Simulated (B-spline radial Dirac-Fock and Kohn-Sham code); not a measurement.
## Ionisation of each subshell: Ac¹¹⁺

System: actinium as Ac¹¹⁺, 1s2 2s2 2p6 3s2 3p6 3d10 4s2 4p6 4d10 4f14 5s2 5p6 5d10; nuclear rms radius 5.6697 fm (A = 227).

The run's input, task.json:

```json
{"items": [{
  "Z": 89,
  "q": 11,
  "cfg": [[1, 0, 2], [2, 0, 2], [2, 1, 6], [3, 0, 2], [3, 1, 6], [3, 2, 10], [4, 0, 2], [4, 1, 6], [4, 2, 10], [4, 3, 14], [5, 0, 2], [5, 1, 6], [5, 2, 10]],
  "A": 227,
  "rrms": 5.6697,
  "do": ["binding"]
}]}
```

Launch: `python xray_run.py task.json out`

Level of theory: Dirac-Fock (average of configuration) total-energy differences with a finite nucleus, the Breit interaction including its frequency dependence, and self-energy and vacuum-polarisation corrections; a B-spline atomic structure program. The model has no electron correlation. Energies are counted from the vacuum level.

All terms are in eV, carry their sign (relaxation lowers the binding energy) and add up to the binding energy; ⟨r⟩ is the mean radius of the orbital in the initial state.

| subshell | −ε (Koopmans) | relaxation | Gaunt | retardation | self-energy | vacuum polarisation | binding energy | ⟨r⟩ (bohr) |
| --- | --- | --- | --- | --- | --- | --- | --- | --- |
| 1s | 107670.9 | -96.27 | -472.82 | 45.35 | -298.78 | 71.18 | 106919.5 | 0.014 |
| 2s | 20162.3 | -55.70 | -56.39 | 4.30 | -47.75 | 10.90 | 20017.7 | 0.059 |
| 2p1/2 | 19397.6 | -61.26 | -95.60 | 9.40 | -3.43 | 1.11 | 19247.8 | 0.048 |
| 2p3/2 | 16143.4 | -55.82 | -61.63 | 14.39 | -4.30 | -0.33 | 16035.7 | 0.058 |
| 3s | 5221.3 | -29.26 | -10.94 | 0.81 | -11.22 | 2.53 | 5173.2 | 0.154 |
| 3p1/2 | 4875.5 | -30.75 | -18.71 | 1.53 | -1.09 | 0.29 | 4826.8 | 0.146 |
| 3p3/2 | 4124.2 | -27.77 | -11.61 | 2.87 | -1.13 | -0.10 | 4086.5 | 0.163 |
| 3d3/2 | 3574.1 | -31.31 | -8.34 | 0.80 | 0.72 | -0.11 | 3535.9 | 0.141 |
| 3d5/2 | 3420.4 | -30.31 | -5.81 | 0.88 | 0.32 | -0.10 | 3385.4 | 0.146 |
| 4s | 1453.8 | -10.84 | -2.45 | 0.18 | -2.95 | 0.67 | 1438.4 | 0.337 |
| 4p1/2 | 1298.7 | -10.94 | -4.28 | 0.34 | -0.24 | 0.07 | 1283.6 | 0.337 |
| 4p3/2 | 1103.6 | -9.41 | -2.39 | 0.67 | -0.25 | -0.03 | 1092.2 | 0.371 |
| 4d3/2 | 853.9 | -9.58 | -1.32 | 0.11 | 0.20 | -0.03 | 843.3 | 0.369 |
| 4d5/2 | 817.5 | -9.12 | -0.73 | 0.13 | 0.11 | -0.03 | 807.8 | 0.380 |
| 4f5/2 | 488.6 | -9.72 | 0.12 | -0.08 | 0.17 | -0.02 | 479.1 | 0.375 |
| 4f7/2 | 479.5 | -9.48 | 0.38 | -0.08 | 0.13 | -0.02 | 470.5 | 0.380 |
| 5s | 439.5 | -2.11 | -0.53 | 0.04 | -0.70 | 0.16 | 436.4 | 0.718 |
| 5p1/2 | 378.8 | -1.95 | -0.89 | 0.06 | -0.05 | 0.02 | 376.0 | 0.748 |
| 5p3/2 | 334.4 | -1.52 | -0.46 | 0.14 | -0.05 | -0.01 | 332.5 | 0.819 |
| 5d3/2 | 240.8 | -1.21 | -0.17 | 0.01 | 0.04 | -0.01 | 239.5 | 0.912 |
| 5d5/2 | 234.0 | -1.09 | -0.06 | 0.02 | 0.03 | -0.01 | 232.9 | 0.937 |

For the deepest level, K (1s), the Breit terms make up -0.400 % of the binding energy, QED -0.213 % and orbital relaxation -0.090 %.

Going to the tabulated ground configuration of the next ion removes an electron from O5 (5d5/2), computed at 232.9 eV. NIST lists 233 ± 2.5 eV as the ionisation energy of this species (theoretical), +0.07 eV from the computed value, within the stated uncertainty.
